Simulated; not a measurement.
Reactions of `BB[SiH3]`.

Computed with an electronic-structure code on PBE0-D4/def2-TZVP structures; ΔE is electronic, products minus reactants. CCSD(T)/CBS is the MP2 limit (def2-TZVPP, def2-QZVPP) plus CCSD(T) − MP2 in def2-TZVPP, frozen cores. This one scheme is used for every species. Double bonds are as drawn, so ΔE can hold a change between cis and trans. For Br outer-core shells are correlated without core-valence functions, which leaves a few kJ/mol of doubt a bond. Scalar relativity is left out up to krypton. Each species was taken in one conformer, which may not be the lowest. Close contacts that the SMILES don't draw, and that count in the energies: Br···B 2.29 Å in `[SiH3]BCBr`.

Problem. Order these by ΔE at CCSD(T)/CBS, lowest first. (An estimate is asked.)
A. `BB[SiH3]` + `C/N=C(/O)F` → `FBB[SiH3]` + `C/N=C/O`
B. `BB[SiH3]` + `C=CC(C)=S` → `BBC=C` + `CC([SiH3])=S`
C. `BB[SiH3]` + `NP(O)O` → `BB(N)[SiH3]` + `OPO`
D. `BB[SiH3]` + `BO[SiH3]` → `[SiH3]BO[SiH3]` + `BB`
E. `BB[SiH3]` + `OCS` → `[SiH3]BOCS` + BH₃
F. `BB[SiH3]` + `OBCCBr` → `[SiH3]BCBr` + `BCBO`
G. `BB[SiH3]` + `O[Si](O)(Cl)Cl` → `O[Si](Cl)(Cl)O[SiH3]` + `BB`

Solution. A (-41.0 kcal/mol), E (-32.4 kcal/mol), G (-26.1 kcal/mol), C (-20.7 kcal/mol), F (-17.0 kcal/mol), B (-4.9 kcal/mol), D (+4.7 kcal/mol).

Largest T1 diagnostic: 0.017, for `C=CC(C)=S`.

Wall times of runs on species here (4 to 12 atoms): PBE0-D4/def2-TZVPP single point (21 runs), 0.45 to 7 s each on 2 to 4 threads, plus one NVIDIA H100 GPU for one of the runs; PBE0-D4/def2-TZVP vibrational analysis (17 runs), 3.5 s to 3.8 min each on 2 to 4 threads. They ran on various AMD EPYC, Arm Neoverse and Intel Xeon processors (where recorded). Some hosts and some GPUs were shared, and the program was a development build.
